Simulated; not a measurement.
The numbers below are computed, except where a source is named.
The lawrencium ion Lr8+, configuration [Rn] 5f9.

Code: a radial shooting solver on a logarithmic mesh with Libxc functionals. Model: Dirac Kohn-Sham, PBEsol, spin-unpolarised, spherical densities, finite nucleus; open shells are shared between the two j in proportion to 2j + 1; Fermi nuclear charge, rms radius 5.95 fm (estimated from 0.836 A^(1/3) + 0.57 fm).

Energy parts (eV):
| part | energy |
|---|---|
| total | -1025890.41 |
| kinetic | 1350197.66 |
| electron-nucleus | -2723618.59 |
| Hartree | 363317.23 |
| exchange-correlation | -15786.70 |

Orbitals (lengths in bohr, moments of r in powers of bohr; <r^-3> diverges for s and p1/2):
orbital     occ.  eigenvalue (eV)  <r^-3>       <r^4>
1s1/2          2        -153337.8       -   1.048e-07
2s1/2          2        -30065.01       -  0.00001333
2p1/2          2        -29169.74       -   7.277e-06
2p3/2          4        -22343.76   53680  0.00001721
3s1/2          2        -7952.667       -   0.0004741
3p1/2          2        -7528.978       -   0.0003912
3p3/2          4        -5910.607   14010   0.0007290
3d3/2          4        -5244.385    2522   0.0004476
3d5/2          6        -4940.996    1800   0.0005294
4s1/2          2        -2251.563       -    0.009123
4p1/2          2        -2051.321       -    0.008986
4p3/2          4        -1605.792    3935     0.01552
4d3/2          4        -1290.606   681.7     0.01525
4d5/2          6        -1212.946   471.1     0.01755
4f5/2          6        -797.7667   124.1     0.01567
4f7/2          8        -775.7907   114.1     0.01674
5s1/2          2        -628.8112       -      0.1420
5p1/2          2        -543.9066       -      0.1605
5p3/2          4        -423.9136    1057      0.2766
5d3/2          4        -298.9605   161.1      0.3945
5d5/2          6        -280.9742   109.5      0.4572
6s1/2          2        -187.8652       -       2.499
6p1/2          2        -158.7401       -       3.332
5f5/2    3.85714        -138.0529   19.49       1.209
5f7/2    5.14286        -134.7187   17.68       1.306
6p3/2          4        -133.0487   224.0       5.732
6d3/2          0         -95.4537   28.03       11.56
6d5/2          0         -92.3246   19.25       13.09
7s1/2          0         -82.6637       -       33.81
7p1/2          0         -72.4828       -       46.56
7p3/2          0         -64.8252   70.43       69.99
6f5/2          0         -56.7967   2.923       48.92
6f7/2          0         -56.2926   2.727       51.00

The highest occupied level is 6p3/2 at -133.05 eV. For comparison, the ionisation energy in NIST's Atomic Spectra Database is 143 eV (theoretical). In exact Kohn-Sham theory the highest level is minus the ionisation energy, but local and semilocal functionals leave it too shallow, through self-interaction and a potential that decays too fast; potentials with the right tail come closer.

Beside tabulated values, note that spin-unpolarised runs miss the spin-polarisation part of the exchange energy of open shells.

The calculation behind this took 0.21 s (wall time) on one thread (processor not recorded).
